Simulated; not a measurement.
A run on C$_{4}$GeN$_{4}$ (`N#[C][Ge]([C]#N)([C]#N)[C]#N`) with other settings.

```yaml
crystal:
  periodic: [false, false, false]
  atoms:
    - {symbol: N, position_ang: [2.713404, -0.212320, 1.385674]}
    - {symbol: C, position_ang: [1.692711, -0.134420, 0.861743]}
    - {symbol: Ge, position_ang: [0.009957, -0.005271, -0.001827]}
    - {symbol: C, position_ang: [-0.987063, -1.585923, 0.316892]}
    - {symbol: N, position_ang: [-1.592429, -2.544408, 0.509828]}
    - {symbol: C, position_ang: [-0.937709, 1.488012, 0.680905]}
    - {symbol: N, position_ang: [-1.512645, 2.393857, 1.094766]}
    - {symbol: C, position_ang: [0.271782, 0.211368, -1.866929]}
    - {symbol: N, position_ang: [0.430593, 0.342807, -2.998251]}
basis:
  gaussian: {orbitals: def2-mTZVP}
magnetization: {spin_polarized: true, initial_magnetization: 2}
hamiltonian: {xc: {name: BLYP}}
output: {forces: true}
```

```sh
$ dft run in.yaml --threads 2 --pin off --events-out ev --progress --plain --max-ram 22528MiB --backend cpu
```

Output, abridged:

```
Functional definition: BLYP
1631 factors; their error is unknown
mean field evaluation 1: about -66598.4757 eV, gradient 7.4e1 eV
mean field evaluation 2: about -66430.4836 eV, gradient 2.0e2 eV
mean field evaluation 4: about -66598.8345 eV, gradient 5.6e1 eV
mean field evaluation 8: about -66618.3842 eV, gradient 1.4e1 eV
mean field evaluation 16: about -66619.9528 eV, gradient 4.5e0 eV
mean field evaluation 32: about -66620.2216 eV, gradient 1.2e-4 eV
mean field evaluation 160: about -66620.2213 eV, gradient 2.1e-6 eV
mean field -66620.22157762 eV, -2448.2479861694 hartree, gradient 3.1e-6 eV, S^2 2.003339; 9 other end points of the search recorded, 0 dependent functions left out
reference -66620.22196950 eV, -2448.2480005707 hartree; 43, 41 occupied and 145, 147 virtual orbitals, 1631 factors
Total energy: -66620.22196950 eV, -2448.2480005707 hartree
Atom 0 at     2.713404    -0.212320     1.385674 Å, force     2.583047    -0.049129     1.062341 eV/Å
Atom 1 at     1.692711    -0.134420     0.861743 Å, force    -2.217731    -0.215186    -0.347293 eV/Å
Atom 2 at     0.009957    -0.005271    -0.001827 Å, force     0.008261     1.982837     0.225465 eV/Å
Atom 3 at    -0.987063    -1.585923     0.316892 Å, force     1.042953     0.068394    -0.523331 eV/Å
Atom 4 at    -1.592429    -2.544408     0.509828 Å, force    -1.479560    -1.792547     0.538367 eV/Å
Atom 5 at    -0.937709     1.488012     0.680905 Å, force     5.320610    -7.131204    -3.673306 eV/Å
Atom 6 at    -1.512645     2.393857     1.094766 Å, force    -4.863202     7.211215     3.443867 eV/Å
Atom 7 at     0.271782     0.211368    -1.866929 Å, force    -1.025280    -0.497057     1.971368 eV/Å
Atom 8 at     0.430593     0.342807    -2.998251 Å, force     0.630901     0.422678    -2.697478 eV/Å
Dipole moment:    -0.085341     0.005862     0.047139 e Å
```

Run time 2.2 min (2 threads of an AMD EPYC 7R13 on a shared host); peak host memory 0.69 GiB.
